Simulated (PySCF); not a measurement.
# Dy(Cp)3 at several levels of theory

Computed with PySCF 2.14.0 (density fitting, no spin-orbit coupling) at the geometry relaxed with PBE0:

```xyz
31
Dy(Cp)3 (singlet in the valence; each metal's 4f electrons, 9 of them, lie in its core potential, out of spins and levels)
Dy    0.0000    0.0000    0.0000
C     2.4572   -1.2131    0.0000
C     2.4252   -0.3842   -1.1435
C     2.4176    0.9668   -0.7056
C     2.4176    0.9668    0.7056
C     2.4252   -0.3842    1.1435
H     2.4916   -2.3010    0.0000
H     2.4634   -0.7213   -2.1807
H     2.4335    1.8458   -1.3496
H     2.4335    1.8458    1.3496
H     2.4634   -0.7213    2.1807
C    -0.1781    2.7345    0.0000
C    -0.8799    2.2924   -1.1435
C    -2.0461    1.6103   -0.7056
C    -2.0461    1.6103    0.7056
C    -0.8799    2.2924    1.1435
H     0.7469    3.3083    0.0000
H    -0.6071    2.4940   -2.1807
H    -2.8153    1.1846   -1.3496
H    -2.8153    1.1846    1.3496
H    -0.6071    2.4940    2.1807
C    -2.2791   -1.5215    0.0000
C    -1.5453   -1.9082   -1.1435
C    -0.3715   -2.5771   -0.7056
C    -0.3715   -2.5771    0.7056
C    -1.5453   -1.9082    1.1435
H    -3.2386   -1.0073    0.0000
H    -1.8563   -1.7728   -2.1807
H     0.3818   -3.0304   -1.3496
H     0.3818   -3.0304    1.3496
H    -1.8563   -1.7728    2.1807
```

```json
{"level": "PBE0", "basis": "Dy lcecp-1-SVP with ECP55, C def2-SVP, H def2-SVP", "state": "singlet", "HOMO (eV)": "-5.67", "gap (eV)": "4.29", "charge on Dy1 (e)": "0.71", "population of f-type functions on Dy1 (polarisation alone where 4f lies in the core)": "0.05", "dipole about the centre of mass (D)": "0.00", "largest force component (eV/Å)": "0.00"}
```

In the lcecp rows the 4f levels are missing from HOMO and gap, and the state counts the valence alone.

Charges are Mulliken's, which hang on the basis. The relaxation used the grid (50, 194), these runs (75, 302) or, all-electron (x2c bases, spin-free X2C Hamiltonian), (99, 590).

Q: Order these levels, in the first row's basis, by the HOMO–LUMO gap they give here, smallest first.
A. PBE
B. M06-L
C. B3LYP
D. HF

A: A (2.58 eV), B (3.07 eV), C (3.83 eV), D (8.95 eV).

Q: And their other results?

A: 
| level | state | HOMO (eV) | gap (eV) | charge on Dy1 (e) | population of f-type functions on Dy1 (polarisation alone where 4f lies in the core) | dipole about the centre of mass (D) | largest force component (eV/Å) |
| --- | --- | --- | --- | --- | --- | --- | --- |
| M06-L | singlet | -4.96 | 3.07 | 0.88 | 0.04 | 0.01 | 0.09 |
| HF | singlet | -7.40 | 8.95 | 1.25 | 0.05 | 0.00 | 0.42 |
| B3LYP | singlet | -5.43 | 3.83 | 0.44 | 0.05 | 0.00 | 0.24 |
| PBE | singlet | -4.74 | 2.58 | 0.40 | 0.05 | 0.00 | 0.30 |

In the first row's basis the gap widens with exact exchange: 2.6 to 3.1 eV for PBE, M06-L (none); 3.8 to 4.3 eV for B3LYP, PBE0 (a fixed share); 9.0 eV for Hartree–Fock (rising or full at long range).

An lcecp potential fixes the number of 4f electrons, so in runs with it no electron can move into or out of that shell.

Run times: 5 timed runs behind this (inputs of 31 atoms) needed 27 to 61 s of wall time each (median 40 s), on 8 threads of Arm Neoverse V1. The hosts were shared, so the times are rough.
